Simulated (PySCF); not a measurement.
# How methods differ on the excitation energy of Md

Md [Rn] 5f13 7s2 (2F) → Md [Rn] 5f12 7s2 7p1 (high-spin determinant), as a difference of total energies. Calculation: PySCF 2.14, in cc-pVDZ-X2C (9s8p6d4f1g, 100 functions); the spin-free X2C one-electron Hamiltonian (Gaussian nucleus). Correlated levels: valence: [Xe] 4f14 5d10 frozen; valence and next inner shell: [Kr] 4d10 4f14 frozen. The calculations carry no spin-orbit coupling.

| method | excitation energy (eV) |
| --- | --- |
| UHF | 3.461 |
| LDA | 6.947 |
| PBE | 6.531 |
| PBE0 | 5.963 |
| r2SCAN | 5.862 |
| MP2 (valence) | 6.676 |
| SCS-MP2 (valence) | 6.280 |
| MP2 (valence and next inner shell) | 6.614 |
| SCS-MP2 (valence and next inner shell) | 6.161 |

Q: How much does correlation contribute at MP2 (valence and next inner shell)?

A: 6.614 − (3.461) = 3.153 eV, measured against UHF.

A first-order spin-orbit estimate (lowest level to lowest level, LS coupling) adds -0.465 eV.

The basis was made for the ground configuration and has no added diffuse functions, so the excitation energy can come out too high.

One determinant can mix LS terms or lose the atom's symmetry, so its energy needn't be that of a pure term.
